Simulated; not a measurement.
Db0.75+, configuration [Rn] 5f14 6d(up 1.5, down 1.5) 7s(up 1, down 0.25) (fractional occupations, a model configuration). Method: scalar-relativistic Kohn-Sham, PBE, spin-polarised, spherical densities, point nucleus; computed with a radial shooting solver on a logarithmic mesh with Libxc functionals.

Normalised radial functions P(r) = r R(r), r in bohr:

```
   r/bohr * 6p down, o 7s up, + 7s down (the largest magnitude, 1, reaches the edge; | marks zero, & curves that meet)
0.0006527                             *&
0.0008989                             *&
 0.001228                             *&
 0.001678                             *&
  0.00231                             *&
 0.003156                             |&
 0.004312                             |&
 0.005938                             |&*
 0.008112                             |&*
  0.01108                             &  *
  0.01526                            &|   *
  0.02085                           & |    *
  0.02849                           & |    *
  0.03923                            &|  *
  0.05359                            *&
  0.07321                       *     |  &
   0.1008                      *      |  &
   0.1377                            &|
   0.1882                         &   |       *
   0.2591                           & |       *
    0.354                        *    |   &
   0.4837               *             |   &
   0.6661                         &*  |
   0.9099                    &        |                 *
    1.243                           & |                          *
    1.712                             |         &         *
    2.339                             |        *        &
    3.195                             |  *            &
      4.4                             *        &
    6.011                             *  &
    8.212                             *&
```

6p down: eigenvalue -42.180 eV, 4 radial nodes at r = 0.0497, 0.141, 0.317, 0.695 bohr, <r> = 1.41 bohr, 90 % of the charge inside 2.04 bohr. 7s up: eigenvalue -11.408 eV, 6 radial nodes at r = 0.0117, 0.0503, 0.130, 0.282, 0.583, 1.32 bohr, <r> = 2.97 bohr, 90 % of the charge inside 4.32 bohr. 7s down: eigenvalue -10.871 eV, 6 radial nodes at r = 0.0117, 0.0503, 0.130, 0.282, 0.583, 1.32 bohr, <r> = 2.99 bohr, 90 % of the charge inside 4.35 bohr.

Time and hardware: the run behind this took 0.39 s of wall time on one thread (processor not recorded).
